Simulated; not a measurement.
Results of a calculation; reference values are marked as such.
All-electron atom: the berkelium ion Bk+ in [Rn] 5f10 (not the ground configuration).

Code: a radial shooting solver on a logarithmic mesh with Libxc functionals. Model: non-relativistic Kohn-Sham, PBE, spin-polarised, spherical densities, point nucleus; open shells are filled with parallel spins first (spin-orbit coupling, left out, can overturn this in heavy ions); relativity is left out, which matters for an element this heavy.

Energy parts (hartree):
| part | energy |
|---|---|
| total | -29104.6969 |
| kinetic | 29099.1131 |
| electron-nucleus | -69068.8783 |
| Hartree | 11340.5740 |
| exchange-correlation | -475.5059 |

Orbitals (lengths in bohr, moments of r in powers of bohr):
[
 {"orbital": "1s up", "occ.": "1", "eigenvalue (hartree)": "-4120.654", "<r^4>": "2.647e-07"},
 {"orbital": "1s down", "occ.": "1", "eigenvalue (hartree)": "-4120.654", "<r^4>": "2.647e-07"},
 {"orbital": "2s up", "occ.": "1", "eigenvalue (hartree)": "-722.2198", "<r^4>": "0.00004106"},
 {"orbital": "2s down", "occ.": "1", "eigenvalue (hartree)": "-722.2181", "<r^4>": "0.00004106"},
 {"orbital": "2p up", "occ.": "3", "eigenvalue (hartree)": "-700.0316", "<r^4>": "0.00002537"},
 {"orbital": "2p down", "occ.": "3", "eigenvalue (hartree)": "-700.0306", "<r^4>": "0.00002537"},
 {"orbital": "3s up", "occ.": "1", "eigenvalue (hartree)": "-184.9681", "<r^4>": "0.001299"},
 {"orbital": "3s down", "occ.": "1", "eigenvalue (hartree)": "-184.9438", "<r^4>": "0.001299"},
 {"orbital": "3p up", "occ.": "3", "eigenvalue (hartree)": "-173.9848", "<r^4>": "0.001120"},
 {"orbital": "3p down", "occ.": "3", "eigenvalue (hartree)": "-173.9625", "<r^4>": "0.001120"},
 {"orbital": "3d up", "occ.": "5", "eigenvalue (hartree)": "-153.4630", "<r^4>": "0.0007067"},
 {"orbital": "3d down", "occ.": "5", "eigenvalue (hartree)": "-153.4467", "<r^4>": "0.0007066"},
 {"orbital": "4s up", "occ.": "1", "eigenvalue (hartree)": "-47.73906", "<r^4>": "0.02414"},
 {"orbital": "4s down", "occ.": "1", "eigenvalue (hartree)": "-47.73019", "<r^4>": "0.02413"},
 {"orbital": "4p up", "occ.": "3", "eigenvalue (hartree)": "-42.57156", "<r^4>": "0.02454"},
 {"orbital": "4p down", "occ.": "3", "eigenvalue (hartree)": "-42.56203", "<r^4>": "0.02452"},
 {"orbital": "4d up", "occ.": "5", "eigenvalue (hartree)": "-32.91059", "<r^4>": "0.02478"},
 {"orbital": "4d down", "occ.": "5", "eigenvalue (hartree)": "-32.89899", "<r^4>": "0.02475"},
 {"orbital": "4f up", "occ.": "7", "eigenvalue (hartree)": "-19.44622", "<r^4>": "0.02341"},
 {"orbital": "4f down", "occ.": "7", "eigenvalue (hartree)": "-19.42761", "<r^4>": "0.02336"},
 {"orbital": "5s up", "occ.": "1", "eigenvalue (hartree)": "-10.29219", "<r^4>": "0.4063"},
 {"orbital": "5s down", "occ.": "1", "eigenvalue (hartree)": "-10.21314", "<r^4>": "0.4043"},
 {"orbital": "5p up", "occ.": "3", "eigenvalue (hartree)": "-8.22693", "<r^4>": "0.4851"},
 {"orbital": "5p down", "occ.": "3", "eigenvalue (hartree)": "-8.14457", "<r^4>": "0.4828"},
 {"orbital": "5d up", "occ.": "5", "eigenvalue (hartree)": "-4.58366", "<r^4>": "0.7696"},
 {"orbital": "5d down", "occ.": "5", "eigenvalue (hartree)": "-4.49522", "<r^4>": "0.7681"},
 {"orbital": "6s up", "occ.": "1", "eigenvalue (hartree)": "-1.39795", "<r^4>": "12.35"},
 {"orbital": "6s down", "occ.": "1", "eigenvalue (hartree)": "-1.34192", "<r^4>": "13.02"},
 {"orbital": "6p up", "occ.": "3", "eigenvalue (hartree)": "-0.85749", "<r^4>": "22.96"},
 {"orbital": "6p down", "occ.": "3", "eigenvalue (hartree)": "-0.81470", "<r^4>": "24.81"},
 {"orbital": "5f up", "occ.": "7", "eigenvalue (hartree)": "-0.40261", "<r^4>": "6.584"},
 {"orbital": "5f down", "occ.": "3", "eigenvalue (hartree)": "-0.31948", "<r^4>": "8.416"}
]

The highest occupied level is 5f down at -8.694 eV. Summed over all electrons, <r^2> = 62.61 bohr^2, which gives a Langevin (diamagnetic) susceptibility term of -49.6 x 10^-6 cm^3/mol. Spin moment in Bohr magnetons: 4. The electron density at the nucleus is 6.599e+05 e/bohr^3. The density falls to 0.001 e/bohr^3 at r = 3.85 bohr. The spin density at the nucleus is 0.097 e/bohr^3 (1s 0.002, 2s -0.262, 3s -0.627, 4s 0.065, 5s -2.451, 6s 3.371).

Run time: the run behind this needed 0.26 s on one thread (processor not recorded).
